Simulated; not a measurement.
Results of a calculation; reference values are marked as such.
Neutral darmstadtium inside a hard spherical wall (all orbitals vanish at R), configuration held at [Rn] 5f14 6d9 7s1 and not refilled when levels cross. Code: a radial shooting solver on a logarithmic mesh with Libxc functionals. Model: scalar-relativistic Kohn-Sham, r2SCAN, spin-unpolarised, spherical densities, finite nucleus; meta-GGA in the generalised Kohn-Sham scheme; Fermi nuclear charge, rms radius 6.05 fm (estimated from 0.836 A^(1/3) + 0.57 fm). Eigenvalues in eV, with the zero of energy where the potential of the charges vanishes at infinity; a dash marks a level that is unbound or too diffuse for the functional's potential to be trusted. A positive occupied level is held by the wall or, in an anion where self-interaction has pushed it up, behind a barrier. The pressure on the wall is -dE/dV.

[
 {"R (bohr)": "free", "E (hartree)": "-44680.0211", "kinetic (hartree)": "58219.619", "e(5f)": "-56.511", "e(6p)": "-53.936", "e(7s)": "-8.085", "e(6d)": "-5.839", "e(7p, empty)": "-", "e(7d, empty)": "-", "pressure (GPa)": "0"},
 {"R (bohr)": "20", "E (hartree)": "-44680.0211", "kinetic (hartree)": "58219.619", "e(5f)": "-56.511", "e(6p)": "-53.936", "e(7s)": "-8.085", "e(6d)": "-5.839", "e(7p, empty)": "-", "e(7d, empty)": "-", "pressure (GPa)": "< 0.0001"},
 {"R (bohr)": "15", "E (hartree)": "-44680.0211", "kinetic (hartree)": "58219.619", "e(5f)": "-56.511", "e(6p)": "-53.936", "e(7s)": "-8.085", "e(6d)": "-5.839", "e(7p, empty)": "-0.455", "e(7d, empty)": "1.721", "pressure (GPa)": "< 0.0001"},
 {"R (bohr)": "12", "E (hartree)": "-44680.0211", "kinetic (hartree)": "58219.619", "e(5f)": "-56.510", "e(6p)": "-53.935", "e(7s)": "-8.085", "e(6d)": "-5.839", "e(7p, empty)": "-0.406", "e(7d, empty)": "2.528", "pressure (GPa)": "< 0.0001"},
 {"R (bohr)": "10", "E (hartree)": "-44680.0211", "kinetic (hartree)": "58219.620", "e(5f)": "-56.505", "e(6p)": "-53.930", "e(7s)": "-8.081", "e(6d)": "-5.834", "e(7p, empty)": "-0.290", "e(7d, empty)": "3.544", "pressure (GPa)": "0.00199"},
 {"R (bohr)": "7", "E (hartree)": "-44680.0167", "kinetic (hartree)": "58219.662", "e(5f)": "-56.286", "e(6p)": "-53.718", "e(7s)": "-7.911", "e(6d)": "-5.648", "e(7p, empty)": "0.635", "e(7d, empty)": "7.694", "pressure (GPa)": "0.307"},
 {"R (bohr)": "6", "E (hartree)": "-44680.0019", "kinetic (hartree)": "58219.777", "e(5f)": "-55.809", "e(6p)": "-53.262", "e(7s)": "-7.519", "e(6d)": "-5.247", "e(7p, empty)": "1.821", "e(7d, empty)": "11.313", "pressure (GPa)": "1.84"},
 {"R (bohr)": "5", "E (hartree)": "-44679.9353", "kinetic (hartree)": "58220.210", "e(5f)": "-54.375", "e(6p)": "-51.918", "e(7s)": "-6.238", "e(6d)": "-4.050", "e(7p, empty)": "4.759", "e(7d, empty)": "18.445", "pressure (GPa)": "12.2"},
 {"R (bohr)": "3", "E (hartree)": "-44677.7068", "kinetic (hartree)": "58230.617", "e(5f)": "-37.261", "e(6p)": "-37.019", "e(7s)": "16.216", "e(6d)": "11.847", "e(7p, empty)": "42.975", "e(7d, empty)": "81.397", "pressure (GPa)": "1120"},
 {"R (bohr)": "2.5", "E (hartree)": "-44673.7642", "kinetic (hartree)": "58247.557", "e(5f)": "-21.700", "e(6p)": "-23.663", "e(7s)": "45.303", "e(6d)": "29.061", "e(7p, empty)": "86.335", "e(7d, empty)": "139.96", "pressure (GPa)": "4950"}
]

Cost: 10 timed runs behind this took 0.21 to 0.23 s of wall time each (median 0.22 s), on one thread (processor not recorded).
